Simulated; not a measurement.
Fr49+, configuration [Kr] 4d2. All-electron calculation, scalar-relativistic Kohn-Sham, PBEsol, spin-polarised, spherical densities, finite nucleus; open shells are filled with parallel spins first (spin-orbit coupling, left out, can overturn this in heavy ions); Fermi nuclear charge, rms radius 5.6951 fm. Program: a radial shooting solver on a logarithmic mesh with Libxc functionals.

Normalised radial functions P(r) = r R(r), r in bohr:

```
   r/bohr * 4s up, o 4p up, + 4p down (the largest magnitude, 2.14, reaches the edge; | marks zero, & curves that meet)
0.0005785                             & *
0.0006522                             &  *
0.0007354                             &  *
0.0008291                             &  *
0.0009349                             &  *
 0.001054                             &   *
 0.001179                             &   *
 0.001329                             &   *
 0.001499                             &    *
  0.00169                             &    *
 0.001905                             &    *
 0.002148                             &     *
 0.002422                             |&    *
 0.002731                             |&    *
 0.003079                             |&     *
 0.003472                             |&     *
 0.003883                             |&     *
 0.004378                             |&     *
 0.004936                             | &     *
 0.005566                             | &     *
 0.006275                             | &     *
 0.007075                             |  &   *
 0.007978                             |  &   *
 0.008995                             |   &  *
  0.01014                             |    &*
  0.01143                             |    &
  0.01289                             |   * &
  0.01442                             | *    &
  0.01626                             |*      &
  0.01833                            *|        &
  0.02067                          *  |         &
   0.0233                        *    |          &
  0.02628                      *      |          &
  0.02963                    *        |           &
   0.0334                  *          |           &
  0.03766                 *           |          &
  0.04246                 *           |         &
   0.0475                  *          |       &
  0.05355                     *       |    &
  0.06038                        *    | &
  0.06808                           &*|
  0.07676                       &     |   *
  0.08654                   &         |        *
  0.09758               &             |            *
     0.11             &               |               *
    0.124             &               |                *
   0.1399               &             |              *
   0.1577                   &         |         *
   0.1764                         &   |  *
   0.1989                       *     |   &
   0.2242               *             |           &
   0.2528        *                    |                  &
    0.285   *                         |                       &
   0.3214  *                          |                         &
   0.3624    *                        |                        &
   0.4086         *                   |                     &
   0.4606              *              |                &
   0.5194                   *         |          &
   0.5809                       *     |      &
    0.655                          *  |   &
   0.7385                            *| &
   0.8327                             *&
   0.9388                             &
    1.059                             &
```

4s up: eigenvalue -3244.5 eV, 3 radial nodes at r = 0.0170, 0.0697, 0.184 bohr, <r> = 0.320 bohr, 90 % of the charge inside 0.452 bohr. 4p up: eigenvalue -2945.9 eV, 2 radial nodes at r = 0.0646, 0.188 bohr, <r> = 0.332 bohr, 90 % of the charge inside 0.474 bohr. 4p down: eigenvalue -2938.3 eV, 2 radial nodes at r = 0.0646, 0.188 bohr, <r> = 0.332 bohr, 90 % of the charge inside 0.474 bohr.

Run time: the run behind this needed 0.19 s on one thread (processor not recorded).
